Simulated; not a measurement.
`C[C](=O)[GaH2]`, relaxed with RKS PBE0-D4/def2-TZVP in the Gaussian-basis code of the program from a GFN2-xTB geometry. The force threshold is 0.005 eV/Å; the program also tests the step.

The species carries charge 0 and has multiplicity 1.

Start:

```xyz
9

C    -1.182   -0.188    0.838
C    -0.360    0.259   -0.333
O    -0.811    0.852   -1.290
Ga    1.657    0.023   -0.708
H    -0.860    0.383    1.711
H    -2.247   -0.036    0.667
H    -0.970   -1.240    1.038
H     2.006    0.722   -2.080
H     2.767   -0.775    0.158
```

```csv
step,energy (eV),largest force (eV/Å),largest move (Å)
1,-56569.3953,0.879,0.000
2,-56569.4685,0.479,0.102
3,-56569.4955,0.240,0.196
4,-56569.5017,0.148,0.041
5,-56569.5024,0.047,0.033
6,-56569.5034,0.056,0.018
7,-56569.5057,0.180,0.088
8 (rejected),-56569.5034,0.725,0.195
9,-56569.5107,0.037,0.098
10,-56569.5146,0.216,0.096
11,-56569.5169,0.458,0.113
12,-56569.5262,0.361,0.090
13,-56569.5270,0.365,0.195
14,-56569.5495,0.294,0.195
15,-56569.5761,0.163,0.200
16,-56569.5859,0.142,0.127
17,-56569.5920,0.347,0.195
18,-56569.5936,0.542,0.133
19,-56569.5982,0.159,0.043
20,-56569.5986,0.157,0.006
21,-56569.5995,0.177,0.028
22,-56569.6009,0.032,0.031
23,-56569.6014,0.020,0.028
24,-56569.6016,0.017,0.024
25,-56569.6016,0.015,0.004
26,-56569.6016,0.003,0.005
```

End:

```xyz
9

C    -1.153    0.003    0.906
C    -0.311   -0.007   -0.325
O    -0.791   -0.029   -1.445
Ga    1.642    0.005   -0.731
H    -0.913    0.890    1.499
H    -2.217   -0.010    0.657
H    -0.898   -0.865    1.523
H     2.306    1.382   -1.065
H     2.334   -1.369   -1.018
```

Hardware: 2 threads of an Arm Neoverse V2 on a shared host. Wall time 100 s, peak host memory 0.4 GiB.
